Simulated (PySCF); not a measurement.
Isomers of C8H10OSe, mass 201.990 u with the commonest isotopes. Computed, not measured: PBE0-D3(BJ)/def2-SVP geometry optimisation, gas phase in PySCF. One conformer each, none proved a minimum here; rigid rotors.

Task: Order these by rotational constant C, largest first.
A. `[CH3:1][O:2][c:3]1[cH:4][cH:5][c:6]([Se:7][CH3:8])[cH:9][cH:10]1` with C1–O2–C3–C4 180°, C5–C6–Se7–C8 -1°
B. `[CH3:1][O:2][c:3]1[cH:4][cH:5][cH:6][cH:7][c:8]1[Se:9][CH3:10]` with C1–O2–C3–C4 1°, C7–C8–Se9–C10 0°
C. `[CH3:1][O:2][c:3]1[cH:4][cH:5][cH:6][c:7]([Se:8][CH3:9])[cH:10]1` with C1–O2–C3–C4 -1°, C6–C7–Se8–C9 179°

Result: B (508.5 MHz), C (400.0 MHz), A (362.1 MHz).

Task: Order these by rotational constant A, largest first.
A. `[CH3:1][O:2][c:3]1[cH:4][cH:5][c:6]([Se:7][CH3:8])[cH:9][cH:10]1` with C1–O2–C3–C4 180°, C5–C6–Se7–C8 -1°
B. `[CH3:1][O:2][c:3]1[cH:4][cH:5][cH:6][cH:7][c:8]1[Se:9][CH3:10]` with C1–O2–C3–C4 1°, C7–C8–Se9–C10 0°
C. `[CH3:1][O:2][c:3]1[cH:4][cH:5][cH:6][c:7]([Se:8][CH3:9])[cH:10]1` with C1–O2–C3–C4 -1°, C6–C7–Se8–C9 179°

Result: A (3387 MHz), C (2134 MHz), B (1406 MHz).

Task: Order these by radius of gyration √(Σ m r²/M), smallest first.
A. `[CH3:1][O:2][c:3]1[cH:4][cH:5][c:6]([Se:7][CH3:8])[cH:9][cH:10]1` with C1–O2–C3–C4 180°, C5–C6–Se7–C8 -1°
B. `[CH3:1][O:2][c:3]1[cH:4][cH:5][cH:6][c:7]([Se:8][CH3:9])[cH:10]1` with C1–O2–C3–C4 -1°, C6–C7–Se8–C9 179°
C. `[CH3:1][O:2][c:3]1[cH:4][cH:5][cH:6][cH:7][c:8]1[Se:9][CH3:10]` with C1–O2–C3–C4 1°, C7–C8–Se9–C10 0°

Result: C (2.222 Å), B (2.504 Å), A (2.632 Å).

```csv
SMILES,point group,Ia (u·Å²),Ib (u·Å²),Ic (u·Å²),κ,μa (D),μb (D),μc (D)
COc1ccccc1[Se]C,–,359.55,640.79,993.80,-0.38,0.86,0.03,0.03
COc1ccc([Se]C)cc1,–,149.23,1252.92,1395.58,-0.97,0.86,0.08,0.03
COc1cccc([Se]C)c1,–,236.81,1033.13,1263.39,-0.90,1.72,0.75,0.04
```

Run times: 3 timed runs behind this (PBE0-D3(BJ)/def2-SVP geometry optimisation; inputs of 20 atoms) took 2.8 to 5.1 min of wall time each, on one thread of Arm Neoverse N1 (where recorded). Some hosts were shared with other jobs.
